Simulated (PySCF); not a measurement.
C2H8BClO, neutral, multiplicity 1. Atoms are numbered in the order given.

```xyz
13

B     -0.0982     0.2536     0.2751
Cl     0.9794    -0.5115    -1.0546
C      0.4870     0.0646     1.7402
H      0.8030    -0.9689     1.9621
H     -0.2295     0.3835     2.5150
H      1.3854     0.6926     1.8509
C     -0.7152     1.6548    -0.1490
H     -1.4614     2.0139     0.5787
H     -1.1790     1.6506    -1.1499
H      0.0907     2.4052    -0.1848
O     -1.4294    -0.8179     0.2212
H     -1.0519    -1.6989     0.3720
H     -1.7111    -0.8228    -0.7074
```

Geometry optimised at PBE0-D3(BJ)/def2-SVP. The structure was generated by enumeration; whether it is a known compound was not checked.

Method: PBE0-D3(BJ)/def2-SVP (PySCF).

Frequencies are harmonic and unscaled.

Computed normal modes with their intensities:
```
mode  ν (cm⁻¹)  IR (km/mol)  Raman (Å⁴/amu)  depolarisation  moving atoms (share of kinetic energy)
----  --------  -----------  --------------  --------------  --------------------------------------
1           12         72.8             0.6            0.75                                  H 97 %
2          189          0.6             0.0               –                                  H 98 %
3          210          0.8             0.1            0.63                                  H 88 %
4          233          0.3             0.6            0.75         C 32 %, H 31 %, O 21 %, Cl 16 %
5          236         11.2             1.0            0.74         H 37 %, O 28 %, C 23 %, Cl 11 %
6          301         16.7             0.6            0.66         H 30 %, Cl 29 %, C 20 %, O 18 %
7          312          2.3             0.5            0.72          O 40 %, H 31 %, C 16 %, Cl 8 %
8          323          1.7             1.1            0.75          C 36 %, H 31 %, B 14 %, O 11 %
9          411        103.5             0.7            0.38                  B 49 %, O 22 %, H 20 %
10         542         24.7             7.0            0.21         B 29 %, Cl 28 %, C 20 %, H 19 %
11         712        226.3             3.0            0.32                  H 70 %, O 15 %, C 14 %
12         734          0.6             1.0            0.75                          H 88 %, C 10 %
13         808          0.2             2.1            0.75                          H 71 %, C 25 %
14         824         30.1             4.0            0.42                  H 53 %, C 31 %, B 14 %
15         852          0.0             2.3            0.75                          H 75 %, C 19 %
16         942        114.4             0.4            0.19                  H 52 %, B 24 %, C 23 %
17        1061        179.9             2.1            0.34                  B 47 %, H 36 %, C 16 %
18        1167         43.5             1.3            0.75                          B 53 %, H 42 %
19        1325         36.1             1.5            0.65                          H 74 %, C 25 %
20        1343        105.5             1.7            0.75                  H 54 %, C 31 %, B 15 %
21        1432          0.0            22.5            0.75                                  H 96 %
22        1439          0.5             5.2            0.75                                  H 96 %
23        1448          4.8             7.4            0.75                                  H 96 %
24        1450          0.2            19.6            0.75                                  H 96 %
25        1626         83.9             4.9            0.41                                  H 93 %
26        3041         16.8             4.6            0.29                                  H 97 %
27        3044          4.0           274.7            0.00                                  H 97 %
28        3130         14.9            56.1            0.75                           H 91 %, C 9 %
29        3132         31.5           104.0            0.73                           H 91 %, C 9 %
30        3144          1.3            16.6            0.75                           H 91 %, C 9 %
31        3148         20.9           134.3            0.74                           H 91 %, C 9 %
32        3772         63.4            81.0            0.08                                  H 96 %
33        3855        124.7            37.8            0.75                                  H 93 %
```
